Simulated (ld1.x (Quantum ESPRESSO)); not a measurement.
**Cutoff test, bismuth, TM semilocal**

ld1.x (Quantum ESPRESSO) 7.5 input, shortened:

```
&input
   title='Bi', zed=83., rel=0, dft='PBESOL', iswitch=3,
   config='[Xe] 4f14 5d10 6s2 6p3'
 /
 &inputp
   pseudotype=1, tm=.true., lloc=2,
   nlcc=.true., rcore=0.65
 /
3
5S  1  0   2.00   0.00  0.90  0.90  0.0
5P  2  1   6.00   0.00  0.95  0.95  0.0
5D  3  2  10.00   0.00  1.65  1.65  0.0
 &test
   configts(1)='5s2 5p6 5d10 6s2 6p3'
 /
```

Occupied shells without a wave of their own: 6p, 6s. They enter only through the test configuration that unscreens the potential, and ld1.x also counts them in the model core charge.

The pseudo-atom Hamiltonian at the reference potential is diagonalised in spherical Bessel functions j_l(qr) that vanish at 20 bohr, with q² up to the cutoff. All-electron valence levels (Ry): 5s -9.2197, 6s -0.8379, 5p -6.5812, 6p -0.3498, 5d -2.2708.

Q: How do the lowest levels (Ry) of each channel move with the cutoff, and are there ghosts?

A:

| cutoff (Ry) | s #1 | s #2 | s #3 | p #1 | p #2 | p #3 | d #1 | d #2 | Σ f·Δε (mRy) |
| --- | --- | --- | --- | --- | --- | --- | --- | --- | --- |
| 8 | -7.2140 | -0.5717 | -0.0073 | -4.1200 | -0.1316 | 0.0441 | -0.4148 | 0.0620 | 38583.5 |
| 25 | -8.1851 | -0.6779 | -0.0151 | -6.2674 | -0.3284 | 0.0263 | -1.9167 | 0.0527 | 7935.2 |
| 50 | -9.1042 | -0.8393 | -0.0269 | -6.4395 | -0.3403 | 0.0255 | -2.2677 | 0.0507 | 1195.5 |
| 100 | -9.1822 | -0.8508 | -0.0278 | -6.5692 | -0.3548 | 0.0246 | -2.2708 | 0.0507 | 163.9 |
| 180 | -9.2156 | -0.8571 | -0.0283 | -6.5807 | -0.3557 | 0.0246 | -2.2708 | 0.0507 | 12.8 |
| 400 | -9.2197 | -0.8576 | -0.0283 | -6.5812 | -0.3558 | 0.0246 | -2.2708 | 0.0507 | 0.0 |

Result: no extra level below or beside the all-electron valence levels (s, p, d tested); the semilocal form is local in each channel, so this says nothing of the separable form that plane-wave codes build from it; 10 mRy is reached at 200 Ry and 1 mRy at 300 Ry.

ld1.x takes every shell without a wave as core, so the model core holds the 6p, 6s electrons as well and exchange and correlation see them twice. This cancels in the reference configuration, but the file is broken for other ones, and its errors say nothing about a proper core correction. Its largest configuration-test error is -3227 meV.

Run time: the calculation behind this took 1 s (wall time) on one thread (processor not recorded).
